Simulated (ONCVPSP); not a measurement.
**Scattering properties, ONCV potential for zinc (Zn)**

ONCVPSP 4.0.1 input, shortened (lines: element, Z, core and valence counts, functional; n l f; lmax; l rc ep ncon nbas qcut; lloc lpopt rc5 dvloc0; l nproj debl; icmod fcfact rcfact), PBE, scalar-relativistic:

```
  Zn 30.00    3    5        4      upf
    1    0    2.00
    2    0    2.00
    2    1    6.00
    3    0    2.00
    3    1    6.00
    3    2   10.00
    4    0    1.50
    4    1    0.50
    3
    0    1.10    0.00    3    6    9.30
    1    1.15    0.00    3    7   12.50
    2    0.70    0.00    3    6   11.70
    3    1.25    0.27    4    7    9.50
    4    4    0.45    0.00
    0    2    1.90
    1    2    2.10
    2    1    0.30
    3    2    1.20
    0    0.00    0.00
```

The phase is arctan(r·R′/R) of the radial function R(r), unwrapped; energies in Ha, scanned from -6 to 5 Ha. A pole is an energy at which the radial function vanishes at the test radius. The pseudo phase is shifted by a multiple of π to meet the all-electron one at the reference energy, and phase errors are pseudo minus all-electron; the curves can meet again beyond the range given. Levels narrower than the energy grid can be missing from the lists of poles.

| channel | radius (bohr) | reference energy (Ha) | poles, all-electron | poles, pseudo | unbroken range about the reference energy with phases within 0.05 rad | phase error 1 Ha above the reference energy (rad) |
| --- | --- | --- | --- | --- | --- | --- |
| s | 1.12 | -0.25 | -3.82 | -3.82 | the whole range | -0.000 |
| p | 1.17 | -0.06 | -2.21 | -2.21 | the whole range | +0.000 |
| d | 0.71 | -0.42 | none | none | the whole range | +0.001 |
| f | 1.27 | 0.27 | none | none | the whole range | +0.000 |

Phases in the s channel:

```tsv
E (Ha)	all-electron	pseudo
-5.96	-0.015	-0.015
-5.40	-0.864	-0.864
-4.84	-1.287	-1.287
-4.28	-1.479	-1.479
-3.72	-1.588	-1.588
-3.16	-1.662	-1.662
-2.60	-1.721	-1.721
-2.04	-1.773	-1.773
-1.48	-1.823	-1.823
-0.92	-1.876	-1.876
-0.36	-1.935	-1.935
0.20	-2.007	-2.007
0.76	-2.098	-2.098
1.32	-2.220	-2.220
1.88	-2.392	-2.393
2.44	-2.641	-2.645
3.00	-2.983	-2.993
3.56	-3.374	-3.391
4.12	-3.718	-3.738
4.68	-3.968	-3.988
```

Time and hardware: the ONCVPSP run behind this took 4.4 s of wall time on one thread (processor not recorded).
